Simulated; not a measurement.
One start relaxed at several levels (unnamed code in def2-TZVP with def2 ECPs; correlated levels with the program's default frozen cores; the program runs unrestricted): [TeCl]+, multiplicity 3.

```xyz
2

Te    -0.6253    -0.6742    -0.6066
Cl     0.6253     0.6742     0.6066
```
Charge +1, spin multiplicity 3.

CCSD(T) started from a stationary point reached with PBE0/def2-TZVP with def2 ECPs. Bonds are judged by distance (1.2 times the sum of covalent radii, 1.32 for bridging hydrogen, 1.5 where pieces are held stiffly; atoms across a flat four-ring of two O, N, S or halogen bridges, and doubly bridged s-block atoms, are not joined).

The multiplicity alone is fixed; the levels may sit in different spatial states.

| level | first stationary point | lowering from it (kcal/mol) | final structure | point group | Cl–Te bonds (Å) | lowest mode (cm⁻¹) | rough cost (core-s, shared machine) |
|---|---|---|---|---|---|---|---|
| PBE | minimum | 0.0 | same bonds | C∞v | 2.248 | 434 | 20 |
| r2SCAN | minimum | 0.0 | same bonds | C∞v | 2.230 | 451 | 30 |
| B3LYP (VWN5) | minimum | 0.0 | same bonds | C∞v | 2.246 | 439 | 30 |
| PBE0 | minimum | 0.0 | same bonds | C∞v | 2.222 | 460 | 20 |
| CCSD(T) | minimum | 0.0 | same bonds | C∞v | (withheld) | (withheld) | 2000 (from a pre-relaxed start) |

Task: Estimate the withheld CCSD(T) entries.

Result: 
- CCSD(T), Cl–Te bonds (Å): 2.236
- CCSD(T), lowest mode (cm⁻¹): 445

No other multiplicity that converged ends lower. Spin–orbit coupling is left out, which matters for heavy atoms.
PBE, B3LYP (VWN5): At the end point <S²> = 2.00.
r2SCAN, PBE0: At the end point <S²> = 2.01.
CCSD(T): At the end point <S²> of the reference = 2.02.
CCSD(T): Frozen orbitals beyond the core potentials: 9.
